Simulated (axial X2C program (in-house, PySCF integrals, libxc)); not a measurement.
## Fm: configurations by level of theory

Computed with an in-house all-electron X2C program for linear molecules (integrals from PySCF), basis dyall-cv3z (cores contracted in-house), spin-free (one-electron X2C) and two-component (2c, atomic mean-field Coulomb and Gaunt terms). Energies in eV from the lowest row of each column (rows without correlated energies are left out; n/a marks j-coupled starts, which PBE0 does not hold); electrons by l are Mulliken totals of the Hartree–Fock solution, and PBE0 can relax to another configuration under the same block occupation. Coupled cluster uses truncated natural virtuals with an MP2 remainder. Frozen shells in the correlated columns: 5 s, 4 p, 3 d, 1 f.

The low spin-free determinants:

```csv
electrons by l,"M_S, M_L",HF,MP2,CCSD(T),PBE0
s14 p30 d30 f26,"1, 5",0.00,0.00,0.00,0.27
s14 p30 d30 f26,"1, 4",0.05,0.04,0.00,0.02
s14 p30 d30 f26,"1, 2",0.17,0.14,0.10,0.01
s14 p30 d30 f26,"1, 3",0.26,0.19,0.15,0.00
s14 p30 d30 f26,"1, 0",0.27,0.24,0.18,0.14
s14 p30 d30 f26,"1, 2",0.49,0.36,0.32,0.13
s14 p30 d30 f26,"1, 3",0.49,0.35,0.33,0.23
s14 p30 d30 f26,"0, 3",0.76,0.63,0.56,0.39
```

And the two-component ones:

```tsv
electrons by l	2M_J	HF	MP2	CCSD(T)	PBE0
s14 p30 d30 f26	12	0.00	0.00	0.00	0.16
s14 p30 d30 f26	10	0.14	0.11	0.05	0.00
s14 p30 d30 f26	6	0.25	0.20	0.12	0.12
s14 p30 d30 f26	8	0.33	0.24	0.17	0.07
s14 p30 d30 f26	2	0.37	0.30	0.21	0.44
s14 p30 d30 f26	6	0.47	0.34	0.27	0.18
s14 p30 d30 f26	8	0.45	0.32	0.28	0.21
s14 p30 d30 f26	4	0.95	0.72	0.50	0.42
```

Tabulated ground level (NIST Atomic Spectra Database, from theory): J = 6; in such heavy atoms levels mix terms and configurations.

Spin-free rows of one term, and 2c rows of one J level, should be degenerate; broken spherical symmetry, the missing current term of PBE0 and determinants that mix terms or J levels spread them. The search is wide but not exhaustive and can miss a configuration; gaps between s and d configurations can be off by some tenths of an eV with this basis and core.

The run took 16 min on 1 thread of AMD EPYC 7R43 64-Core Processor (Zen 3), on a shared host.
